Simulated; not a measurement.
All-electron atom: Ac20+ in [Kr] 4d10 4f14 5s2 5p5.5 5d1 6p0.5 (fractional occupations, a model configuration).

Calculated with a radial shooting solver on a logarithmic mesh with Libxc functionals: scalar-relativistic Kohn-Sham, r2SCAN, spin-polarised, spherical densities, finite nucleus; open shells are filled with parallel spins first (spin-orbit coupling, left out, can overturn this in heavy ions); meta-GGA in the generalised Kohn-Sham scheme; Fermi nuclear charge, rms radius 5.6697 fm.

Energy parts (hartree):
| part | energy |
|---|---|
| total | -25549.0484 |
| kinetic | 29650.7431 |
| electron-nucleus | -63203.7950 |
| Hartree | 8432.1177 |
| exchange-correlation | -428.1142 |

Orbitals (lengths in bohr, moments of r in powers of bohr; <r^-3> diverges for s and p1/2):
\begin{tabular}{lrrrrrr}
orbital & occ. & eigenvalue (hartree) & <r^4> & <r^-3> & <r> & <r^2> \\ \hline
1s up & 1 & -3952.959 & 2.336e-07 & - & 0.01433 & 0.0002873 \\
1s down & 1 & -3952.948 & 2.336e-07 & - & 0.01433 & 0.0002873 \\
2s up & 1 & -744.5146 & 0.00003247 & - & 0.06019 & 0.004309 \\
2s down & 1 & -744.4980 & 0.00003246 & - & 0.06019 & 0.004308 \\
2p up & 3 & -628.0833 & 0.00002865 & 41340 & 0.05561 & 0.003790 \\
2p down & 3 & -628.0651 & 0.00002865 & 41340 & 0.05561 & 0.003790 \\
3s up & 1 & -198.2498 & 0.001144 & - & 0.1551 & 0.02754 \\
3s down & 1 & -198.2434 & 0.001144 & - & 0.1551 & 0.02754 \\
3p up & 3 & -165.5035 & 0.001335 & 9934 & 0.1586 & 0.02919 \\
3p down & 3 & -165.4948 & 0.001334 & 9933 & 0.1586 & 0.02919 \\
3d up & 5 & -135.5460 & 0.001028 & 1133 & 0.1441 & 0.02427 \\
3d down & 5 & -135.5314 & 0.001028 & 1133 & 0.1441 & 0.02427 \\
4s up & 1 & -61.36231 & 0.02331 & - & 0.3366 & 0.1277 \\
4s down & 1 & -61.34165 & 0.02331 & - & 0.3367 & 0.1278 \\
4p up & 3 & -50.56599 & 0.03164 & 2582 & 0.3604 & 0.1474 \\
4p down & 3 & -50.54723 & 0.03160 & 2580 & 0.3604 & 0.1473 \\
4d up & 5 & -39.13908 & 0.03972 & 268.2 & 0.3741 & 0.1609 \\
4d down & 5 & -39.11584 & 0.03960 & 268.3 & 0.3739 & 0.1607 \\
4f up & 7 & -26.87731 & 0.04590 & 59.40 & 0.3716 & 0.1614 \\
4f down & 7 & -26.84971 & 0.04552 & 59.49 & 0.3711 & 0.1609 \\
5s up & 1 & -24.55551 & 0.3665 & - & 0.6822 & 0.5178 \\
5s down & 1 & -24.44028 & 0.3654 & - & 0.6814 & 0.5168 \\
5p up & 3 & -20.96683 & 0.5277 & 689.7 & 0.7454 & 0.6196 \\
5p down & 2.5 & -20.83801 & 0.5245 & 693.3 & 0.7442 & 0.6178 \\
5d up & 1 & -16.86802 & 0.8113 & 67.75 & 0.8237 & 0.7613 \\
5d down & 0 & -16.71571 & 0.7968 & 68.50 & 0.8201 & 0.7547 \\
6p up & 0.5 & -11.54183 & 4.844 & 266.4 & 1.313 & 1.913 \\
6p down & 0 & -11.24324 & 4.956 & 272.4 & 1.316 & 1.926 \\
\end{tabular}

The highest occupied level is 6p up at -314.07 eV. The configuration is held as typed, so some empty levels lie below it. Spin moment in Bohr magnetons: 2. Summed over all electrons, <r^2> = 11.66 bohr^2, which gives a Langevin (diamagnetic) susceptibility term of -9.24 x 10^-6 cm^3/mol. The spin density at the nucleus is -20.09 e/bohr^3 (1s -8.07, 2s -3.62, 3s 7.49, 4s 17.40, 5s -33.29). The density falls to 0.001 e/bohr^3 at r = 2.13 bohr.

Timing: the calculation behind this needed 0.24 s of wall time on one thread (processor not recorded).
